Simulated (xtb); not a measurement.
xtb input (GFN2-xTB), a single point on the InBr₂ radical (doublet) at a B3LYP-D3(BJ)/def2-TZVP geometry held linear by symmetry (not the minimum; the radical is bent):

```bash
xtb mol.xyz --gfn 2 --sp --chrg 0 --uhf 1
```
mol.xyz:
```
3

In     0.00000000     0.00000000     0.00000000
Br    -0.00000000    -0.00000000    -2.36845066
Br     0.00000000     0.00000000     2.36845066
```

Output:

```
-----------------------------------------------------------
     |                   =====================                   |
     |                           x T B                           |
     |                   =====================                   |
     |                         S. Grimme                         |
     |          Mulliken Center for Theoretical Chemistry        |
     |                    University of Bonn                     |
      -----------------------------------------------------------

   xtb is free software: you can redistribute it and/or modify it under
   the terms of the GNU Lesser General Public License as published by
   the Free Software Foundation, either version 3 of the License, or
   (at your option) any later version.

   xtb is distributed in the hope that it will be useful,
   but WITHOUT ANY WARRANTY; without even the implied warranty of
   MERCHANTABILITY or FITNESS FOR A PARTICULAR PURPOSE.  See the
   GNU Lesser General Public License for more details.

   Cite this work as:
   * C. Bannwarth, E. Caldeweyher, S. Ehlert, A. Hansen, P. Pracht,
     J. Seibert, S. Spicher, S. Grimme, WIREs Comput. Mol. Sci., 2020, 11,
     e01493. DOI: 10.1002/wcms.1493

   for GFN2-xTB:
   * C. Bannwarth, S. Ehlert and S. Grimme., J. Chem. Theory Comput., 2019,
     15, 1652-1671. DOI: 10.1021/acs.jctc.8b01176
   for GFN1-xTB:
   * S. Grimme, C. Bannwarth, P. Shushkov, J. Chem. Theory Comput., 2017,
     13, 1989-2009. DOI: 10.1021/acs.jctc.7b00118
   for GFN0-xTB:
   * P. Pracht, E. Caldeweyher, S. Ehlert, S. Grimme, ChemRxiv, 2019, preprint.
     DOI: 10.26434/chemrxiv.8326202.v1
   for GFN-FF:
   * S. Spicher and S. Grimme, Angew. Chem. Int. Ed., 2020, 59, 15665-15673.
     DOI: 10.1002/anie.202004239

   for ALPB and GBSA implicit solvation:
   * S. Ehlert, M. Stahn, S. Spicher, S. Grimme, J. Chem. Theory Comput.,
     2021, 17, 4250-4261. DOI: 10.1021/acs.jctc.1c00471

   for ddCOSMO and CPCM-X implicit solvation:
   * M. Stahn, S. Ehlert, S. Grimme, J. Phys. Chem. A,
     2023, XX, XXXX-XXXX. DOI: 10.1021/acs.jpca.3c04382

   for DFT-D4:
   * E. Caldeweyher, C. Bannwarth and S. Grimme, J. Chem. Phys., 2017,
     147, 034112. DOI: 10.1063/1.4993215
   * E. Caldeweyher, S. Ehlert, A. Hansen, H. Neugebauer, S. Spicher,
     C. Bannwarth and S. Grimme, J. Chem. Phys., 2019, 150, 154122.
     DOI: 10.1063/1.5090222
   * E. Caldeweyher, J.-M. Mewes, S. Ehlert and S. Grimme, Phys. Chem. Chem. Phys.
     2020, 22, 8499-8512. DOI: 10.1039/D0CP00502A

   for sTDA-xTB:
   * S. Grimme and C. Bannwarth, J. Chem. Phys., 2016, 145, 054103.
     DOI: 10.1063/1.4959605

   in the mass-spec context:
   * V. Asgeirsson, C. Bauer and S. Grimme, Chem. Sci., 2017, 8, 4879.
[...]
        13                         -0.0936898              -2.5494
        14                         -0.0017912              -0.0487
       ...                                ...                  ...
        27                          1.7251428              46.9435
      -------------------------------------------------------------
                  HL-Gap            0.1712751 Eh            4.6606 eV
             Fermi-level           -0.3390967 Eh           -9.2273 eV

 SCC (total)                   0 d,  0 h,  0 min,  0.003 sec
 SCC setup                      ...        0 min,  0.000 sec (  2.390%)
 Dispersion                     ...        0 min,  0.000 sec (  0.584%)
 classical contributions        ...        0 min,  0.000 sec (  0.415%)
 integral evaluation            ...        0 min,  0.001 sec ( 21.126%)
 iterations                     ...        0 min,  0.001 sec ( 47.775%)
 molecular gradient             ...        0 min,  0.001 sec ( 24.911%)
 printout                       ...        0 min,  0.000 sec (  2.567%)

         :::::::::::::::::::::::::::::::::::::::::::::::::::::
         ::                     SUMMARY                     ::
         :::::::::::::::::::::::::::::::::::::::::::::::::::::
         :: total energy              -9.462744011863 Eh    ::
         :: gradient norm              0.098498558024 Eh/a0 ::
         :: HOMO-LUMO gap              4.660633442099 eV    ::
         ::.................................................::
         :: SCC energy                -9.479891028375 Eh    ::
         :: -> isotropic ES            0.011814424897 Eh    ::
         :: -> anisotropic ES          0.006180523557 Eh    ::
         :: -> anisotropic XC         -0.016593289294 Eh    ::
         :: -> dispersion             -0.002222109970 Eh    ::
         :: repulsion energy           0.017147016512 Eh    ::
         :: add. restraining           0.000000000000 Eh    ::
         :: total charge               0.000000000000 e     ::
         :::::::::::::::::::::::::::::::::::::::::::::::::::::

           -------------------------------------------------
          |                Property Printout                |
           -------------------------------------------------

    * Orbital Energies and Occupations

         #    Occupation            Energy/Eh            Energy/eV
      -------------------------------------------------------------
         1        2.0000           -0.8537222             -23.2310
         2        2.0000           -0.8510419             -23.1580
         3        2.0000           -0.5686759             -15.4745
         4        2.0000           -0.4675713             -12.7233
         5        2.0000           -0.4475041             -12.1772
         6        2.0000           -0.4475041             -12.1772
         7        2.0000           -0.4464530             -12.1486
         8        2.0000           -0.4464530             -12.1486
         9        1.0000           -0.3604029              -9.8071 (HOMO)
        10                         -0.1891278              -5.1464 (LUMO)
        11                         -0.1891278              -5.1464
        12                         -0.0936898              -2.5494
        13                         -0.0936898              -2.5494
Note: The following floating-point exceptions are signalling: IEEE_DENORMAL
normal termination of xtb
        14                         -0.0017912              -0.0487
        15                          0.0030633               0.0834
        16                          0.0030633               0.0834
        17                          0.0236632               0.6439
        18                          0.0236632               0.6439
        19                          0.0299082               0.8138
        20                          0.0299082               0.8138
       ...                                ...                  ...
        27                          1.7251428              46.9435
      -------------------------------------------------------------
                  HL-Gap            0.1712751 Eh            4.6606 eV
             Fermi-level           -0.3390967 Eh           -9.2273 eV

     #   Z          covCN         q      C6AA      α(0)
     1  49 In       1.631     0.322   368.058    43.097
     2  35 Br       0.815    -0.161   189.177    22.175
     3  35 Br       0.815    -0.161   189.177    22.175

 Mol. C6AA /au·bohr⁶  :       2145.543070
 Mol. C8AA /au·bohr⁸  :     200977.382752
 Mol. α(0) /au        :         87.448246

Wiberg/Mayer (AO) data.
largest (>0.10) Wiberg bond orders for each atom

 ---------------------------------------------------------------------------
     #   Z sym  total        # sym  WBO       # sym  WBO       # sym  WBO
 ---------------------------------------------------------------------------
     1  49 In   2.125 --     2 Br   1.062     3 Br   1.062
     2  35 Br   1.287 --     1 In   1.062     3 Br   0.225
     3  35 Br   1.287 --     1 In   1.062     2 Br   0.225
 ---------------------------------------------------------------------------

Topologies differ in total number of bonds
Writing topology from bond orders to xtbtopo.mol

molecular dipole:
                 x           y           z       tot (Debye)
 q only:        0.000       0.000      -0.000
   full:        0.000      -0.000      -0.000       0.000
molecular quadrupole (traceless):
                xx          xy          yy          xz          yz          zz
 q only:        3.221       0.000       3.221       0.000       0.000      -6.443
  q+dip:       11.523       0.000      11.523       0.000       0.000     -23.046
   full:       12.950      -0.000      12.950       0.000       0.000     -25.899

           -------------------------------------------------
          | TOTAL ENERGY               -9.462744011863 Eh   |
          | GRADIENT NORM               0.098498558024 Eh/α |
          | HOMO-LUMO GAP               4.660633442099 eV   |
           -------------------------------------------------

------------------------------------------------------------------------
------------------------------------------------------------------------
 total:
 SCF:
```
